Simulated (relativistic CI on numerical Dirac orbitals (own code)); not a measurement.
Energy levels of Mt103+

Method of calculation: Dirac-Coulomb-Breit CI, KLI orbitals optimised for each configuration, a model potential for QED, unscaled Slater integrals (own radial code, finite nucleus).

CI space (outside the closed core 1s2): 2s2.2p2, 2s.2p3, 2p4, 2s2.2p.3s, 2s2.2p.3p, 2s2.2p.3d, 2p3.3s, 2p3.3p, 2s.2p2.3s, 2p3.3d, 2s.2p2.3p, 2s2.2p.4s, 2s2.2p.4p, 2s.2p2.3d, 2s2.3s2, 2s2.2p.4d. Levels of other configurations are missing.

```csv
No.,Configuration,Term,J,E (eV),%,Landé g,jj configuration (%)
41,2s2.2p.4s,3P°,0,37574.9,100,,2p1/2 4s (100)
42,2s2.2p.4p,3D,1,37633.7,74,0.585,2p1/2 4p1/2 (100)
43,2s2.2p.4p,3P,0,37675.2,67,,2p1/2 4p1/2 (100)
44,2s2.2p.3s,3P°,2,37927.2,99,1.425,2p3/2 3s (99)
45,2s2.2p.3s,1P°,1,37944.3,66,1.076,2p3/2 3s (99)
46,2s2.2p.3p,3D,2,38117.4,48,1.095,2p3/2 3p1/2 (97)
47,2s2.2p.3p,3P,1,38119.3,49,1.408,2p3/2 3p1/2 (97)
48,2s.2p2(3P)<4P>.3s,5P,2,38286.1,83,1.670,2s 2p1/2 2p3/2 3s (99)
49,2s.2p2(1D)<2D>.3s,3D,3,38320.2,66,1.353,2s 2p1/2 2p3/2 3s (100)
50,2s.2p2(3P)<4P>.3s,3P,1,38342.9,60,1.498,2s 2p1/2 2p3/2 3s (98)
51,2s.2p2(1D)<2D>.3s,3D,2,38376.5,39,1.143,2s 2p1/2 2p3/2 3s (99)
52,2s.2p2(3P)<4P>.3p,5P°,1,38446.0,39,1.803,2s 2p1/2 2p3/2 3p1/2 (100)
53,2s.2p2(3P)<4P>.3p,5D°,2,38454.4,43,1.264,2s 2p1/2 2p3/2 3p1/2 (100)
54,2s.2p2(3P)<4P>.3p,3D°,3,38475.9,32,1.131,2s 2p1/2 2p3/2 3p1/2 (100)
55,2s.2p2(1D)<2D>.3s,3D,1,38484.3,50,0.731,2s 2p1/2 2p3/2 3s (100)
56,2s.2p2(3P)<2P>.3s,3P,0,38488.7,100,,2s 2p1/2 2p3/2 3s (100)
57,2s.2p2(1D)<2D>.3s,1D,2,38508.3,42,1.140,2s 2p1/2 2p3/2 3s (99)
58,2s.2p2(3P)<2P>.3s,3P,1,38512.8,77,1.518,2s 2p1/2 2p3/2 3s (99)
59,2s.2p2(1D)<2D>.3p,3P°,2,38588.4,43,1.356,2s 2p1/2 2p3/2 3p1/2 (99)
60,2s.2p2(1D)<2D>.3p,3F°,2,38627.4,42,0.892,2s 2p1/2 2p3/2 3p1/2 (100)
61,2s.2p2(3P)<2P>.3p,3D°,1,38628.1,58,0.847,2s 2p1/2 2p3/2 3p1/2 (100)
62,2s.2p2(3P)<2P>.3p,3P°,0,38630.2,50,,2s 2p1/2 2p3/2 3p1/2 (100)
63,2s.2p2(3P)<2P>.3p,1P°,1,38749.0,28,1.094,2s 2p1/2 2p3/2 3p1/2 (99)
64,2s2.2p.4p,3D,2,38824.2,50,1.118,2p1/2 4p3/2 (100)
65,2s2.2p.4p,3P,1,38825.4,50,1.508,2p1/2 4p3/2 (100)
66,2s2.2p.4d,3F°,2,38860.8,75,0.718,2p1/2 4d3/2 (100)
67,2s2.2p.4d,3D°,1,38872.3,50,0.841,2p1/2 4d3/2 (100)
68,2p3(2P°).3s,3P°,2,39043.2,49,1.427,2p3/2 3s (99)
69,2p3(2P°).3s,1P°,1,39061.6,32,1.079,2p3/2 3s (98)
70,2s2.2p.4d,3P°,2,39121.8,48,1.289,2p1/2 4d5/2 (100)
71,2s2.2p.4d,3F°,3,39122.1,45,1.073,2p1/2 4d5/2 (100)
72,2p3(2P°).3p,3D,2,39184.9,25,1.094,2p3/2 3p1/2 (99)
73,2p3(2P°).3p,3P,1,39187.7,33,1.412,2p3/2 3p1/2 (99)
74,2p4,3P,0,40231.7,66,,2p3/2^4 (100)
75,2s2.2p.3p,3D,3,40953.3,99,1.274,2p3/2 3p3/2 (99)
76,2s2.2p.3p,1P,1,40955.9,55,1.277,2p3/2 3p3/2 (99)
77,2s2.2p.3p,3P,2,41008.5,66,1.273,2p3/2 3p3/2 (99)
78,2s2.2p.3p,1S,0,41058.8,66,,2p3/2 3p3/2 (99)
79,2s2.2p.3d,3D°,2,41092.7,52,1.002,2p3/2 3d3/2 (99)
80,2s2.2p.3d,3F°,3,41102.6,53,1.012,2p3/2 3d3/2 (99)
81,2s2.2p.3d,3P°,1,41112.8,53,1.013,2p3/2 3d3/2 (99)
82,2s2.2p.3d,3P°,0,41129.3,98,,2p3/2 3d3/2 (98)
83,2s.2p2(3P)<4P>.3p,5D°,3,41314.7,49,1.448,2s 2p1/2 2p3/2 3p3/2 (100)
84,2s.2p2.3p,3P°,1,41334.8,28,1.550,2s 2p1/2 2p3/2 3p3/2 (100)
85,2s.2p2(1D)<2D>.3p,3F°,4,41346.9,66,1.258,2s 2p1/2 2p3/2 3p3/2 (100)
86,2s.2p2(3P)<4P>.3p,3D°,2,41357.3,44,1.289,2s 2p1/2 2p3/2 3p3/2 (100)
87,2s.2p2(1D)<2D>.3p,3P°,2,41382.7,45,1.400,2s 2p1/2 2p3/2 3p3/2 (100)
88,2s.2p2(3P)<4P>.3p,3P°,0,41388.0,76,,2s 2p1/2 2p3/2 3p3/2 (100)
89,2s.2p2(1D)<2D>.3p,3D°,3,41399.6,57,1.221,2s 2p1/2 2p3/2 3p3/2 (100)
90,2s.2p2(1D)<2D>.3p,1P°,1,41408.6,43,0.996,2s 2p1/2 2p3/2 3p3/2 (100)
91,2s.2p2(3P)<4P>.3d,5F,2,41445.9,42,1.117,2s 2p1/2 2p3/2 3d3/2 (100)
92,2s.2p2(3P)<4P>.3d,5F,3,41454.3,43,1.093,2s 2p1/2 2p3/2 3d3/2 (100)
93,2s.2p2(3P)<4P>.3d,5D,1,41456.7,44,1.124,2s 2p1/2 2p3/2 3d3/2 (100)
94,2s.2p2(3P)<4P>.3d,5D,0,41467.1,81,,2s 2p1/2 2p3/2 3d3/2 (100)
95,2s.2p2(1D)<2D>.3d,3G,4,41483.1,33,1.063,2s 2p1/2 2p3/2 3d3/2 (100)
96,2s.2p2(3P)<4P>.3d,3D,3,41493.3,35,1.176,2s 2p1/2 2p3/2 3d3/2 (100)
97,2s.2p2(1D)<2D>.3d,3D,2,41505.6,36,1.231,2s 2p1/2 2p3/2 3d3/2 (100)
98,2s.2p2(3P)<2P>.3p,3D°,3,41510.4,47,1.124,2s 2p1/2 2p3/2 3p3/2 (100)
99,2s.2p2(3P)<2P>.3p,3D°,2,41515.5,37,1.325,2s 2p1/2 2p3/2 3p3/2 (100)
100,2s.2p2(1D)<2D>.3d,3P,1,41524.5,35,1.598,2s 2p1/2 2p3/2 3d3/2 (100)
101,2s.2p2(3P)<2P>.3p,1D°,2,41543.5,44,1.055,2s 2p1/2 2p3/2 3p3/2 (100)
102,2s.2p2(1D)<2D>.3p,3P°,0,41543.8,80,,2s 2p1/2 2p3/2 3p3/2 (100)
103,2s.2p2(3P)<2P>.3p,3S°,1,41551.4,34,1.366,2s 2p1/2 2p3/2 3p3/2 (100)
104,2s.2p2(1D)<2D>.3p,3P°,1,41557.9,49,1.120,2s 2p1/2 2p3/2 3p3/2 (100)
105,2s.2p2(3P)<2P>.3d,3F,2,41627.6,67,0.793,2s 2p1/2 2p3/2 3d3/2 (100)
106,2s.2p2(1D)<2D>.3d,3G,3,41627.9,49,0.845,2s 2p1/2 2p3/2 3d3/2 (100)
107,2s.2p2(3P)<2P>.3d,3D,1,41644.0,32,0.707,2s 2p1/2 2p3/2 3d3/2 (100)
108,2s.2p2(1D)<2D>.3d,3F,2,41658.7,31,0.956,2s 2p1/2 2p3/2 3d3/2 (100)
109,2s.2p2(1D)<2D>.3d,3D,1,41659.4,54,0.809,2s 2p1/2 2p3/2 3d3/2 (100)
110,2s2.2p.3d,3F°,4,41672.5,99,1.198,2p3/2 3d5/2 (99)
```

Energies count from the lowest computed level; ° marks odd parity. Percentages are summed over parent terms; the parents shown are those of the largest component, closed shells are left out there, and <> holds an intermediate term. Filled j subshells are mostly left out of the jj labels.

The mean weight of the leading LS term, summed over parents, in these 70 levels is 54 %, and that of the leading jj configuration (from the same eigenvectors) 99 %, so jj coupling describes them better and the LS labels are nominal.

At this charge energies of transitions that change n are usually good to better than 1 %, and those within a shell (Δn = 0) to a few per cent.

LS names give the leading component of a level, which can be under half, so a name can repeat, a term be missing and a line seem to break the LS rules.

Timing: the calculation behind this took 0.9 s of wall time on one thread (processor not recorded).
